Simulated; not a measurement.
**A barrier at the coupled-cluster level**

Start structure (CH₂BrClF (charge -1), singlet), relaxed at PBE0-D4/def2-TZVPD:

```
6
angstrom
Br -0.8407 -2.0179 0.3996
C -0.1209 -0.2974 -0.2456
F -0.1155 -0.3163 -1.6016
Cl 0.9584 2.3383 1.1607
H 0.8840 -0.1953 0.1515
H -0.7651 0.4886 0.1354
```

The step: [CH₂BrF ([F][CH2][Br]) + Cl]⁻ → [CH₂ClF ([F][CH2][Cl]) + Br]⁻; bonds formed: C2–Cl4; bonds broken: Br1–C2. Basis: def2-TZVPPD and def2-QZVPPD; cores frozen in the correlated methods. Filled d shells of the heavier atoms are correlated. The def2 sets are not built for correlating such inner shells, so the correlated values are less sure here. Extrapolation: Hartree–Fock as exp(−7.88 √X), correlation as X^−2.97. Energies below are by CCSD(T) at an estimated basis limit (MP2 extrapolated from triple and quadruple zeta, plus CCSD(T) − MP2 in triple zeta).

Question: What are the electronic barrier and the energy of the step, from the start structure to the end structure? (To be estimated.)

Answer: By the calculation: Barrier 11.41 kcal/mol; step energy -7.83 kcal/mol (downhill); reverse barrier, their difference, 19.24 kcal/mol. Barrier and step energy count from the start structure, the reverse barrier from the end structure.

The saddle point: One imaginary mode of 366i cm⁻¹.
```json
{"pair": "C2–Cl4", "start (Å)": "3.18", "saddle (Å)": "2.40", "end (Å)": "1.79"}
{"pair": "Br1–C2", "start (Å)": "1.97", "saddle (Å)": "2.45", "end (Å)": "3.41"}
```

Zero-point energy (harmonic, PBE0-D4): ZPE is 19.14 kcal/mol at the start and 18.86 kcal/mol at the saddle, so the barrier goes from 11.41 to 11.13 kcal/mol.

The T1 diagnostic stays at or below 0.015. The start structure is not quite a true minimum (one mode of 62i cm⁻¹). The end structure is not quite a true minimum (one mode of 50i cm⁻¹).

Labels in which every atom is bracketed show which atoms are joined, not bond orders.

For scale, one of the runs: CCSD(T)/def2-TZVPPD, 219 basis functions, launched by `dft run in.yaml --threads 4 --pin off --events-out ev --progress --plain --max-ram 9574MiB`. Time: 78 s of wall clock on 4 CPU threads of a Oxide Virtual Turin-like; the host was shared. Peak host memory: 3.5 GiB.
